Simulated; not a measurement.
`BCC(B)O` + CH₄ → `BCC(C)O` + BH₃  (formal exchange of groups at a C–B bond)

Program: an electronic-structure code. Geometries: PBE0-D4/def2-TZVP. ΔE: electronic, gas phase. CCSD(T)/CBS adds triple-zeta CCSD(T) − MP2 to the extrapolated MP2 energy (def2 sets, frozen cores). This one scheme is used for every species. Functionals use def2-TZVPP. B3LYP here is the variant with VWN-RPA as its local correlation; programs differ in this. One conformer a species, not always the lowest.

`BCC(B)O`:

Cartesian coordinates in Å:
```
B 1.763 -0.701 -0.264
C 0.469 -0.308 0.496
C -0.759 0.074 -0.378
B -1.714 0.632 0.707
O -0.419 1.034 -1.356
H 1.888 -0.553 -1.449
H 2.691 -1.151 0.343
H 0.789 0.565 1.098
H 0.226 -1.075 1.242
H -1.131 -0.849 -0.845
H -1.790 1.810 0.893
H -2.277 -0.135 1.432
H 0.265 0.657 -1.919
```

CH₄:

Z-matrix (Å, degrees):
```
C
H 1 1.090
H 1 1.090 2 109.5
H 1 1.090 2 109.5 3 -120.0
H 1 1.090 2 109.5 3 120.0
```

`BCC(C)O`:

Z-matrix (Å, degrees):
```
C
C 1 1.515
B 1 1.554 2 115.2
H 1 1.096 2 110.2 3 128.7
H 1 1.105 2 109.4 3 -116.5
O 2 1.423 1 105.3 3 -61.3
C 2 1.516 1 113.5 3 177.0
H 2 1.101 1 108.3 3 55.5
H 3 1.198 1 120.8 2 158.5
H 3 1.198 1 120.4 2 -26.0
H 6 0.961 2 108.6 1 179.6
H 7 1.093 2 110.9 1 -61.8
H 7 1.094 2 111.2 1 178.5
H 7 1.093 2 110.2 1 58.4
```

BH₃:

Cartesian coordinates in Å:
```
B 0.000 0.000 0.000
H 0.701 0.351 0.900
H -1.095 0.460 -0.119
H 0.394 -0.811 -0.781
```

| level | ΔE (kJ/mol) | difference from CCSD(T)/CBS |
| --- | --- | --- |
| PBE-D4 | 45.7 | 14.6 |
| r2SCAN-D4 | 41.6 | 10.5 |
| B3LYP-D4 | 36.6 | 5.5 |
| ωB97X-V | 31.0 | -0.1 |
| ωB97M-V | 34.7 | 3.6 |
| B2PLYP | 34.0 | 2.9 |
| PBE | 46.3 | 15.2 |
| r2SCAN | 41.8 | 10.7 |
| PBE0 | 39.8 | 8.7 |
| HF/def2-TZVPP | 17.3 | -13.8 |
| MP2/def2-TZVPP | 30.0 | -1.1 |
| CCSD/def2-TZVPP | 27.7 | -3.4 |
| CCSD(T)/def2-TZVPP | 30.0 | -1.1 |
| SCS-MP2/def2-QZVPP | 26.4 | -4.7 |
| HF/CBS(def2) | 17.2 | -13.9 |
| CCSD/CBS(def2) | 28.9 | -2.2 |
| CCSD(T)/CBS | 31.1 | 0 |

Largest T1 diagnostic among the species: 0.011.

In def2-TZVPP, CCSD(T) changes the Hartree–Fock value by +12.7 kJ/mol (the triples alone add +2.2 kJ/mol) and MP2 changes it by +12.7 kJ/mol. From PBE to PBE0 (25 % exact exchange), in def2-TZVPP and without D4, ΔE moves by −6.5 kJ/mol.

CCSD(T)/CBS has its own doubt, a few kJ/mol and more with outer-core shells, so smaller differences from it don't rank the levels.

Wall-clock times of runs on species here (4 to 14 atoms): B97M-V/def2-TZVPP single point (2 runs), 1 to 1.1 s each on 2 threads; PBE-D4/def2-TZVPP single point (4 runs), 0.3 to 2.3 s each on 2 to 4 threads; r2SCAN-D4/def2-TZVPP single point (4 runs), 0.6 to 3.9 s each on 2 to 4 threads; CCSD(T)/def2-QZVPP single point (2 runs), 4.6 to 4.8 s each on 2 threads; PBE0-D4/def2-TZVP relaxation (4 runs), 0.85 to 81 s each on 2 to 4 threads; CCSD(T)/def2-TZVPP single point (4 runs), 0.55 s to 2.8 min each on 2 to 4 threads. They ran on AMD EPYC 7B13 or Arm Neoverse V2 (where recorded). Some hosts were shared, and the program was a development build.
